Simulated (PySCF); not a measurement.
# Ions at one geometry of Pb(NC)2

PySCF 2.14.0, RKS PBE0, Pb def2-SVP with ECP60, N def2-SVP, C def2-SVP; non-relativistic Hamiltonian with scalar-relativistic core potentials where named; density fitting; no spin-orbit coupling; singlets restricted, open shells unrestricted. The geometry is relaxed for charge 0, singlet, vacuum:

```xyz
5

Pb    0.0000    0.0000   -0.7200
N     1.6208    0.0000    0.7689
C     2.6337    0.0000    1.3807
N    -1.6208    0.0000    0.7689
C    -2.6337    0.0000    1.3807
```

Energies count from the relaxed state; an electron taken off or put on is at rest in vacuum. Charges and spins are Mulliken's.

```
                     state  energy (eV)  spin squared  charge on Pb1 (e)  spin on Pb1 (e)  dipole about the centre of mass (D)
 charge 0, singlet, vacuum         0.00          0.00               0.99             0.00                                 6.96
charge +1, doublet, vacuum        10.03          0.76               1.26             0.05                                 1.35
```

Question: What does the state charge -1, doublet, vacuum give?

Answer: energy (eV) -2.12, spin squared 0.75, charge on Pb1 (e) 0.23, spin on Pb1 (e) 0.96, dipole about the centre of mass (D) 7.52.

With an electron taken off (doublet) the charges change, summed by element, by Pb +0.28 e, N +0.10 e, C +0.63 e. The vertical ionisation energy is 10.03 eV, against −ε(HOMO) = 8.13 eV of the relaxed state. The level lies 1.9 eV too high, as is usual for semilocal functionals and global hybrids, which keep a self-interaction error.

With an electron put on (doublet) the charges change, summed by element, by Pb -0.76 e, N +0.11 e, C -0.35 e. The vertical electron affinity is 2.12 eV, against −ε(LUMO) = 3.94 eV of the relaxed state. The basis has no diffuse functions, which an added electron needs.

Open shells may have lower solutions than those found.

Run times: 4 timed runs behind this (inputs of 5 atoms) needed 1.4 to 20 s of wall time each, on 2 threads of Arm Neoverse V2. The hosts were shared with other jobs.
